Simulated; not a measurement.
Reaction (redistribution): `[NH2][GeH]([OH])[F]` + `CS[Si]N` → `C[S][GeH]([NH2])[F]` + `N[Si]O`

Gas-phase electronic energies from the program, PBE0-D4/def2-TZVP geometries. CBS: MP2 limit from def2 TZ/QZ plus the TZ coupled-cluster correction, frozen cores. This one scheme is used for every species. Functionals use def2-TZVPP. B3LYP here is the variant with VWN-RPA as its local correlation; programs differ in this. For Ge outer-core shells are correlated without core-valence functions, which leaves a few kJ/mol of doubt a bond. Scalar relativity is left out up to krypton. Each species was taken in one conformer, which may not be the lowest.

`[NH2][GeH]([OH])[F]`:

```xyz
8

N    -0.825   -1.148    0.152
Ge    0.077    0.402    0.276
O     1.693    0.053   -0.324
F    -0.514    1.656   -0.789
H    -0.757   -1.628   -0.733
H    -1.775   -1.154    0.489
H     0.011    1.002    1.680
H     2.090    0.816   -0.751
```

`CS[Si]N`:

```xyz
9

C    -0.271   -0.905    1.733
S     0.330   -0.862    0.023
Si   -0.252    1.123   -0.529
N     0.335    1.112   -2.135
H    -0.993   -1.713    1.840
H    -0.749    0.041    1.995
H     0.569   -1.079    2.404
H     0.805    0.358   -2.612
H     0.226    1.925   -2.720
```

`C[S][GeH]([NH2])[F]`:

Z-matrix (Å, degrees):
```
C
S 1 1.818
H 1 1.089 2 110.4
H 1 1.089 2 106.6 3 118.8
H 1 1.089 2 110.6 3 -122.1
Ge 2 2.187 1 99.7 3 78.7
F 6 1.742 2 111.5 1 -64.5
N 6 1.822 2 109.4 1 46.5
H 6 1.537 2 109.0 1 178.7
H 8 1.011 6 114.1 2 -160.0
H 8 1.010 6 115.5 2 71.0
```

`N[Si]O`:

Z-matrix (Å, degrees):
```
N
Si 1 1.716
H 1 1.010 2 128.3
H 1 1.009 2 120.1 3 180.0
O 2 1.656 1 102.6 3 0.0
H 5 0.961 2 121.6 1 -0.0
```

```csv
level,ΔE (kJ/mol),difference from CCSD(T)/CBS
PBE-D4,-25.4,4.0
r2SCAN-D4,-25.9,3.5
PBE0-D4,-26.5,2.9
B3LYP-D4,-31.8,-2.4
ωB97X-V,-30.5,-1.1
ωB97M-V,-32.8,-3.4
B2PLYP,-29.0,0.4
PBE,-24.3,5.1
r2SCAN,-25.5,3.9
PBE0,-25.4,4.0
B3LYP,-30.2,-0.8
HF/def2-TZVPP,-31.3,-1.9
MP2/def2-TZVPP,-27.3,2.1
SCS-MP2/def2-TZVPP,-28.0,1.4
CCSD/def2-TZVPP,-30.5,-1.1
CCSD(T)/def2-TZVPP,-28.8,0.6
HF/def2-QZVPP,-31.4,-2.0
MP2/def2-QZVPP,-27.6,1.8
SCS-MP2/def2-QZVPP,-28.0,1.4
HF/CBS(def2),-31.4,-2.0
MP2/CBS(def2),-27.8,1.6
CCSD/CBS(def2),-31.0,-1.6
CCSD(T)/CBS,-29.4,0
```

Largest T1 diagnostic among the species: 0.014.

CCSD(T)/CBS has its own doubt, a few kJ/mol and more with outer-core shells, so smaller differences from it don't rank the levels.

Wall times of runs on species here (6 to 11 atoms): PBE-D4/def2-TZVPP single point (4 runs), 1.5 to 5 s each on 2 to 4 threads; CCSD(T)/def2-QZVPP single point, 3.1 s on one NVIDIA H100 GPU, with 2 threads; r2SCAN-D4/def2-TZVPP single point (4 runs), 2.5 to 8.5 s each on 2 to 4 threads; wB97M-V/def2-TZVPP single point (4 runs), 4.6 to 22 s each on 2 to 4 threads; PBE0-D4/def2-TZVP relaxation (4 runs), 14 to 42 s each on 2 to 4 threads, plus one NVIDIA H100 GPU for one of the runs; PBE0-D4/def2-TZVP vibrational analysis (3 runs), 49 s to 2.5 min each on 2 to 4 threads. They ran on AMD EPYC 7R13 or Arm Neoverse V1. The hosts and some GPUs were shared, and the program was a development build.
